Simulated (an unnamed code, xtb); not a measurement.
One start relaxed at several levels (xtb for GFN2-xTB, else the unnamed code in def2-SVP with def2 ECPs; the unnamed code runs unrestricted): [WCl6]+ (intended: bonds 6 Cl–W), every atom displaced at random, sigma 0.10 A.

```xyz
7

W     -0.0165     0.1427     0.2331
Cl    -1.2629     1.2264    -1.6866
Cl     0.6336     1.9739     1.1521
Cl    -0.6446    -1.9922    -1.1639
Cl     1.0412    -1.2180     1.5936
Cl    -1.7187    -0.0701     1.0859
Cl     1.9680    -0.0628    -1.2142
```
Charge +1, spin multiplicity 2.

PBE started from a stationary point reached with GFN2-xTB; B3LYP (VWN5) started from a stationary point reached with GFN2-xTB. Bonds are judged by distance (1.2 times the sum of covalent radii, 1.32 for bridging hydrogen, 1.5 where pieces are held stiffly; atoms across a flat four-ring of two O, N, S or halogen bridges, and doubly bridged s-block atoms, are not joined).

The multiplicity alone is fixed; the levels may sit in different spatial states.

```
level         first stationary point  lowering from it (kcal/mol)  final structure  point group  Cl–W bonds (Å)  lowest mode (cm⁻¹)  rough cost (core-s, shared machine)
------------  ----------------------  ---------------------------  ---------------  -----------  --------------  ------------------  -----------------------------------
GFN2-xTB                     minimum                          0.0       same bonds          C2v  2.185 to 2.536                  35                                    -
PBE                          minimum                          0.0       same bonds          C2v  2.243 to 2.471                  53       400 (from a pre-relaxed start)
B3LYP (VWN5)                 minimum                          0.0       same bonds          C2v  2.237 to 2.490                  47       600 (from a pre-relaxed start)
```

Spin–orbit coupling is left out, which matters for heavy atoms. The multiplicity was held at 2; other spin states were not compared, and one may lie lower.
GFN2-xTB: This xTB method has no spin polarisation; the multiplicity only sets the occupations.
PBE: At the end point <S²> = 0.75.
B3LYP (VWN5): At the end point <S²> = 0.76.
